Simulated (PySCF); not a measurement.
Species: CBr₃F.
Cartesian coordinates in Å at the PBE0-D3(BJ)/def2-TZVP level; atoms count from 1:
```
atom  x, y, z in Å
F1    -1.2848   -0.0190   -0.6240
C2    -0.0842   -0.0131   -0.0501
Br3    1.1667   -0.8771   -1.2433
Br4   -0.2025   -0.9769    1.6206
Br5    0.4341    1.8223    0.2618
```

Level: wB97X-D/pcSseg-2 in PySCF, non-relativistic, on one gas-phase PBE0-D3(BJ)/def2-TZVP geometry that isn't relaxed in the solvent. The solvent is an IEF-PCM continuum (Bondi radii, 1.10 Å for H, scaled by 1.2). Only the electrostatic response of the medium enters. Spin–orbit coupling is left out although an atom past zinc is present.

Gas phase at wB97X-D/pcSseg-2: HOMO -10.16 eV, LUMO -0.40 eV, dipole 0.47 D.

Question: What does the continuum do to the energy, the frontier levels and the dipole at wB97X-D/pcSseg-2 in chloroform?

Answer: 
| solvent | ε | E(solvent) − E(gas) (kcal/mol) | polarisation term (kcal/mol) | distortion of the solute (kcal/mol) | HOMO (eV) | LUMO (eV) | dipole (D) |
| --- | --- | --- | --- | --- | --- | --- | --- |
| chloroform | 4.711 | -0.89 | -0.92 | 0.03 | -10.10 | -0.29 | 0.55 |

Polarisation term: ½ Σ q·V over the induced surface charges. Distortion: the rise of the solute's own energy as its density leaves the gas-phase optimum.

On one thread, Arm Neoverse V1 (aarch64), shared host, this took 65 s and 1.4 GiB of memory at its peak. This is the whole shielding run at wB97X-D/pcSseg-2 in chloroform, SCF included.

wB97X-D is run here without its empirical dispersion term; that term would change no orbital, density or response property at a fixed geometry.
